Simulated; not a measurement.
`CB(N)B(O)Cl` + NH₃ → `CB(N)N` + `OBCl`  (cleavage of the B–B bond)

Program: an electronic-structure code. Geometries: PBE0-D4/def2-TZVP. ΔE: electronic, gas phase. CCSD(T)/CBS adds triple-zeta CCSD(T) − MP2 to the extrapolated MP2 energy (def2 sets, frozen cores). This one scheme is used for every species. Functionals use def2-TZVPP. Each species was taken in one conformer, which may not be the lowest.

```tsv
level	ΔE (kJ/mol)
PBE0	-103.5
MP2/def2-SVP	-113.5
CCSD/def2-SVP	-110.1
MP2/CBS(def2)	-105.9
```

Q: What does CCSD(T)/CBS give? (Best estimate.)

A: The calculation gave: -100.8 kJ/mol. The listed levels differ from it by -2.7, -12.7, -9.3, -5.1 kJ/mol.

Largest T1 diagnostic among the species: 0.013.

The D4 term adds +5.4 kJ/mol with B3LYP and +3.3 kJ/mol with PBE0; it sums over pairs of atoms, weighted by their polarisabilities, and B3LYP, whose exchange is more repulsive, gets the larger term. At CCSD(T), def2-SVP lies −6.7 kJ/mol from the extrapolated value and def2-TZVPP −0.0 kJ/mol. Leaving LDA and LC-ωPBE aside and taking each functional with its dispersion term where it has one, the values, not all of them listed here, spread over 17.4 kJ/mol, from BHLYP-D4 to revPBE-D4. LDA lies −5.6 kJ/mol from PBE without D4.

B3LYP here is the variant with VWN-RPA as its local correlation; programs differ in this.

CCSD(T)/CBS has its own doubt, a few kJ/mol and more with outer-core shells, so smaller differences from it don't rank the levels.

Wall times of runs on species here (4 to 12 atoms): revPBE-D4/def2-TZVPP single point (4 runs), 0.56 to 2.7 s each; PBE0-D4/def2-TZVPP single point (4 runs), 0.46 to 3.8 s each; CCSD(T)/def2-SVP single point (4 runs), 0.51 to 9.5 s each; PBE0-D4/def2-TZVP vibrational analysis (4 runs), 7.5 s to 3.6 min each. They ran on 2 to 4 threads of AMD EPYC 7R13 (where recorded). Some hosts were shared, so the times are rough. The program was a development build.
